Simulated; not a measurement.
The hassium ion Hs+, configuration [Rn] 5f14 6d5 7s2 (the NIST ground configuration).

All-electron calculation, Dirac Kohn-Sham, Slater X-alpha with alpha = 0.853, spin-unpolarised, spherical densities, point nucleus; open shells fill j = l - 1/2 first. Program: a radial shooting solver on a logarithmic mesh with Libxc functionals.

Energy parts (hartree):
total: -43105.8564
kinetic: 60199.5911
electron-nucleus: -118052.3747
Hartree: 15545.2131
exchange: -798.2859

Orbitals (lengths in bohr, moments of r in powers of bohr; <r^-3> diverges for s and p1/2):
| orbital | occ. | eigenvalue (hartree) | <r^-3> | <r^4> | <1/r> | <r^2> | small-component weight |
|---|---|---|---|---|---|---|---|
| 1s1/2 | 2 | -6423.553 | - | 7.700e-08 | 173.9 | 0.0001580 | 1.90e-01 |
| 2s1/2 | 2 | -1284.699 | - | 9.478e-06 | 45.90 | 0.002262 | 4.64e-02 |
| 2p1/2 | 2 | -1244.228 | - | 5.102e-06 | 45.60 | 0.001489 | 4.66e-02 |
| 2p3/2 | 4 | -916.9206 | 64590 | 0.00001378 | 27.56 | 0.002640 | 3.60e-02 |
| 3s1/2 | 2 | -341.1576 | - | 0.0003400 | 16.16 | 0.01487 | 1.62e-02 |
| 3p1/2 | 2 | -322.9774 | - | 0.0002792 | 15.99 | 0.01311 | 1.62e-02 |
| 3p3/2 | 4 | -244.3507 | 17270 | 0.0005715 | 11.18 | 0.01909 | 1.31e-02 |
| 3d3/2 | 4 | -217.9984 | 3127 | 0.0003460 | 11.09 | 0.01402 | 1.30e-02 |
| 3d5/2 | 6 | -203.9893 | 2146 | 0.0004168 | 10.32 | 0.01554 | 1.23e-02 |
| 4s1/2 | 2 | -95.70871 | - | 0.006436 | 6.882 | 0.06706 | 6.27e-03 |
| 4p1/2 | 2 | -87.18742 | - | 0.006299 | 6.744 | 0.06559 | 6.16e-03 |
| 4p3/2 | 4 | -65.05766 | 4984 | 0.01172 | 5.102 | 0.09004 | 4.94e-03 |
| 4d3/2 | 4 | -52.35730 | 877.4 | 0.01123 | 4.937 | 0.08594 | 4.72e-03 |
| 4d5/2 | 6 | -48.65492 | 581.4 | 0.01309 | 4.665 | 0.09300 | 4.46e-03 |
| 4f5/2 | 6 | -31.91526 | 156.6 | 0.01103 | 4.448 | 0.08064 | 4.12e-03 |
| 4f7/2 | 8 | -30.83822 | 142.8 | 0.01185 | 4.347 | 0.08377 | 4.01e-03 |
| 5s1/2 | 2 | -24.10787 | - | 0.09628 | 3.162 | 0.2631 | 2.32e-03 |
| 5p1/2 | 2 | -20.43144 | - | 0.1075 | 3.039 | 0.2759 | 2.20e-03 |
| 5p3/2 | 4 | -14.26133 | 1380 | 0.2013 | 2.400 | 0.3775 | 1.71e-03 |
| 5d3/2 | 4 | -9.06516 | 216.0 | 0.2780 | 2.192 | 0.4342 | 1.48e-03 |
| 5d5/2 | 6 | -8.17576 | 139.9 | 0.3290 | 2.079 | 0.4719 | 1.38e-03 |
| 5f5/2 | 6 | -2.15597 | 25.86 | 0.9026 | 1.670 | 0.7177 | 9.35e-04 |
| 5f7/2 | 8 | -1.98505 | 23.04 | 1.009 | 1.626 | 0.7557 | 8.95e-04 |
| 6s1/2 | 2 | -4.32083 | - | 1.880 | 1.368 | 1.153 | 6.41e-04 |
| 6p1/2 | 2 | -3.08584 | - | 2.674 | 1.246 | 1.357 | 5.45e-04 |
| 6p3/2 | 4 | -1.92258 | 241.2 | 6.096 | 0.9709 | 2.032 | 3.67e-04 |
| 6d3/2 | 4 | -0.60671 | 21.26 | 26.00 | 0.7008 | 3.910 | 1.91e-04 |
| 6d5/2 | 1 | -0.52325 | 12.71 | 34.88 | 0.6504 | 4.505 | 1.65e-04 |
| 7s1/2 | 2 | -0.60307 | - | 78.78 | 0.5005 | 7.286 | 9.95e-05 |

The highest occupied level is 6d5/2 at -14.238 eV. The density falls to 0.001 e/bohr^3 at r = 4.20 bohr. For comparison, the ionisation energy in NIST's Atomic Spectra Database is 18.2 eV (semi-empirical). In exact Kohn-Sham theory the highest level is minus the ionisation energy, but local and semilocal functionals leave it too shallow, through self-interaction and a potential that decays too fast; potentials with the right tail come closer.

Beside tabulated values, note that spin-unpolarised runs miss the spin-polarisation part of the exchange energy of open shells.

Time and hardware: the run behind this took 0.24 s (wall time) on one thread (processor not recorded).
